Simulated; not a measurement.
A set of 12 reactions (substitution), with CCSD(T)/CBS values in kJ/mol:

| reaction | ΔE |
| --- | --- |
| `C[CH](C)[InH2]` + `[NH]=[Ta]([F])([F])[F]` → `C[N]=[Ta]([F])([F])[F]` + `C[CH2][InH2]` | 9.3 |
| `C[Si](F)(Cl)N=C=O` + `[SiH3]N[SiH3]` → `CN([SiH3])[SiH3]` + `O=C=N[SiH](F)Cl` | 100.5 |
| `OCB(F)S` + `S[SiH2]S` → `OCS[SiH2]S` + `FBS` | 27.1 |
| `CNC1(O)C=N1` + `CCBS` → `CCBSC` + `NC1(O)C=N1` | -24.5 |
| `C=NC(=N)O` + H₂S → `N=C(O)S` + `C=N` | 18.7 |
| `OC(O)Br` + HI → `OC(O)I` + HBr | -3.4 |
| `CC(F)OC=N` + `O[SiH](S)S` → `CS[SiH](O)S` + `N=COCF` | 58.0 |
| `C[N](C)[Al]([OH])[OH]` + `C=C(C)C(=O)O` → `C=C(C)C(=O)OC` + `C[NH][Al]([OH])[OH]` | 12.2 |
| `O[SiH](O)/C=C/[SiH3]` + HI → `[SiH3]/C=C/I` + `O[SiH2]O` | 39.0 |
| `CNBBr` + `CB(O)Br` → `COB(C)Br` + `NBBr` | 22.9 |
| `C=[C](F)[GaH2]` + `O[SiH3]` → `C=C(F)O[SiH3]` + `[GaH3]` | 49.0 |
| `Cc1ccc2ccccc2c1` + HI → `Ic1ccc2ccccc2c1` + CH₄ | 1.0 |

Isolated molecules relaxed with PBE0-D4/def2-TZVP; ΔE leaves out vibrations. CCSD(T)/CBS adds triple-zeta CCSD(T) − MP2 to the extrapolated MP2 energy (def2 sets, frozen cores). This one scheme is used for every species. Double bonds are as drawn, so ΔE can hold a change between cis and trans. DFT in def2-TZVPP. Elements past krypton have def2 core potentials. For Br, Ga, I, In, Ta outer-core shells are correlated without core-valence functions, which leaves a few kJ/mol of doubt a bond. Scalar relativity is left out up to krypton. One conformer a species, not always the lowest.

(1) Give the mean, mean absolute and largest difference (level minus CCSD(T)/CBS, kJ/mol) for: PBE-D4, r2SCAN-D4, B2PLYP, PBE, r2SCAN, PBE0, HF/def2-TZVPP, MP2/def2-TZVPP, CCSD/def2-TZVPP, CCSD(T)/def2-TZVPP, HF/def2-QZVPP, SCS-MP2/def2-QZVPP, HF/CBS(def2), MP2/CBS(def2). (An estimate is asked.)

The largest T1 diagnostic in the set is 0.019, for `[NH]=[Ta]([F])([F])[F]` (customary mark 0.02).

CCSD(T)/CBS is a level of theory with its own doubt, and the functionals carry their triple-zeta basis error, so these figures describe this set and don't rank the functionals.

Answers

(1) The program gave:
| level | mean | mean absolute | largest |
| --- | --- | --- | --- |
| PBE-D4 | -3.5 | 4.6 | -14.8 |
| r2SCAN-D4 | -1.3 | 3.8 | -18.4 |
| B2PLYP | -1.6 | 3.1 | -10.7 |
| PBE | -3.1 | 4.7 | -13.9 |
| r2SCAN | -1.2 | 3.6 | -17.9 |
| PBE0 | -0.4 | 4.3 | -16.4 |
| HF/def2-TZVPP | 2.6 | 10.4 | -22.5 |
| MP2/def2-TZVPP | -1.8 | 3.1 | -9.0 |
| CCSD/def2-TZVPP | 2.0 | 4.4 | -8.1 |
| CCSD(T)/def2-TZVPP | 0.5 | 2.7 | -6.8 |
| HF/def2-QZVPP | 2.3 | 10.4 | -22.7 |
| SCS-MP2/def2-QZVPP | -2.4 | 2.7 | -6.5 |
| HF/CBS(def2) | 2.2 | 10.4 | -22.7 |
| MP2/CBS(def2) | -2.3 | 4.2 | -11.4 |

Wall-clock times of runs on species here (2 to 21 atoms): PBE-D4/def2-TZVPP single point (46 runs), 0.2 to 63 s each on 2 to 5 threads, plus one NVIDIA H100 GPU for 5 of the runs; r2SCAN-D4/def2-TZVPP single point (46 runs), 0.45 to 48 s each on 2 to 5 threads, plus one NVIDIA H100 GPU for 5 of the runs; PBE0-D4/def2-TZVP relaxation (46 runs), 0.6 s to 3 min each on 2 to 5 threads, plus one NVIDIA H100 GPU for 5 of the runs; PBE0-D4/def2-TZVP vibrational analysis (34 runs), 1.7 s to 10 min each on 2 to 4 threads, plus one NVIDIA H100 GPU for one of the runs. They ran on various AMD EPYC, Arm Neoverse and Intel Xeon processors (where recorded). Some hosts and some GPUs were shared with other jobs. The program was a development build.
